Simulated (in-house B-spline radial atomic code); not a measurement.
A calculation on the actinium ion Ac⁵⁺: its settings, and results tabulated from the run. Method: Dirac-Hartree-Fock, average of the jj configuration, Fermi nucleus of rms radius 5.66974 fm. Calculated with a radial B-spline atomic code at the basis-set limit.

In the input, a minus or plus after the letter marks the j = l - 1/2 or j = l + 1/2 subshell.

Command:
```bash
python run_scf.py task.json out
```
Settings (nuclear radius in fm, mass in u):
```
Z                89
configuration    1s2 2s2 2p6 3s2 3p6 3d10 4s2 4p6 4d10 4f14 5s2 5p6 5d10 6s2 6p-2 6p+2
hamiltonian      dirac
method           hf
spin_polarised   False
nucleus          fermi
rms_radius       5.66974
atomic_mass      227.02775
speed_of_light   137.035999084
```

Output (hartree, bohr):
```
 radial grid: 70 intervals, B-splines of order 8, outer radius 33.6842 bohr

 iter        energy (Eh)    residual
    1      -25751.243081    1.45e+00
    2      -25756.955527    1.89e-01
    3      -25757.405348    6.37e-02
    4      -25757.451182    2.30e-02
    5      -25757.458614    5.40e-03
    6      -25757.459052    1.01e-03
    7      -25757.459071    1.85e-04
    8      -25757.459071    2.89e-05
    9      -25757.459071    9.19e-07
   10      -25757.459071    1.32e-07

 total energy                    -25757.45907
 kinetic                           30968.4398
 electron-nucleus                 -65818.8523
 electron-electron                  9092.9534

 first-order corrections (not in the total)
   Gaunt                            37.2351
   retardation                      -3.9359
   frequency dependence             -0.8509
   self-energy                      29.4007
   Uehling                          -6.9786
   Wichmann-Kroll                    0.3572
   recoil                            0.0360

 orbital      occ     eigenvalue          <r>       <r^2>       <1/r>       r_max    small
 1s1/2      2.000     -3952.9523    0.0143322 0.000287323     115.579    0.008619  1.18e-01
 2s1/2      2.000      -737.1383    0.0594299  0.00425376     29.0299     0.05102  2.76e-02
 2p1/2      2.000      -709.0243     0.048395  0.00295887     28.9401     0.03678  2.77e-02
 2p3/2      4.000      -589.4422    0.0581764  0.00412512     21.9193     0.04529  2.37e-02
 3s1/2      2.000      -188.1053     0.154439   0.0274544     10.6086      0.1437  9.45e-03
 3p1/2      2.000      -175.3935     0.145524   0.0248052      10.504      0.1334  9.39e-03
 3p3/2      4.000      -147.7849     0.163114   0.0309449      8.6611      0.1503  8.24e-03
 3d3/2      4.000      -127.5616      0.14118   0.0233993     8.54362      0.1161  8.10e-03
 3d5/2      6.000      -121.9123     0.146428   0.0250442     8.15846      0.1207  7.80e-03
 4s1/2      2.000       -49.6910     0.337296    0.128488     4.52373      0.3208  3.35e-03
 4p1/2      2.000       -43.9886     0.336589    0.128969     4.41266      0.3175  3.25e-03
 4p3/2      4.000       -36.8203     0.370916    0.156309     3.80037        0.35  2.85e-03
 4d3/2      4.000       -27.6391     0.369805    0.157644     3.61036       0.339  2.63e-03
 4d5/2      6.000       -26.2990     0.380492    0.166646     3.47632      0.3487  2.52e-03
 4f5/2      6.000       -14.2146     0.375222    0.165444     3.18133      0.3007  2.16e-03
 4f7/2      8.000       -13.8807     0.380639    0.170108       3.131      0.3051  2.11e-03
 5s1/2      2.000       -12.5376     0.719042    0.577346     1.95179      0.6772  9.97e-04
 5p1/2      2.000       -10.3056     0.751866    0.634141     1.84321      0.6999  9.14e-04
 5p3/2      4.000        -8.6890     0.828492    0.769703     1.62205      0.7691  7.78e-04
 5d3/2      4.000        -5.2991     0.940375     1.00337      1.4007      0.8416  6.04e-04
 5d5/2      6.000        -5.0540     0.966803     1.05942     1.35384      0.8657  5.74e-04
 6s1/2      2.000        -3.4516      1.56957     2.73866    0.839971       1.459  2.50e-04
 6p1/2      2.000        -2.7636       1.7184     3.28835     0.76001       1.583  2.10e-04
 6p3/2      2.000        -2.4662      1.88487     3.95009    0.681855       1.744  1.78e-04

 Slater integrals (Eh)
   F0(6s1/2,6s1/2)               0.572245
   F0(6s1/2,6p1/2)               0.545310
   G1(6s1/2,6p1/2)               0.377064
   F0(6s1/2,6p3/2)               0.515368
   G1(6s1/2,6p3/2)               0.318912
   F0(6p1/2,6p1/2)               0.522842
   F0(6p1/2,6p3/2)               0.497385
   G2(6p1/2,6p3/2)               0.264032
   F0(6p3/2,6p3/2)               0.476629
   F2(6p3/2,6p3/2)               0.263820
```


For the Dirac Hamiltonian the kinetic term is c α·p + (β - 1)c².

Timing: the calculation behind this needed 1.2 s of wall time on one thread (processor not recorded).
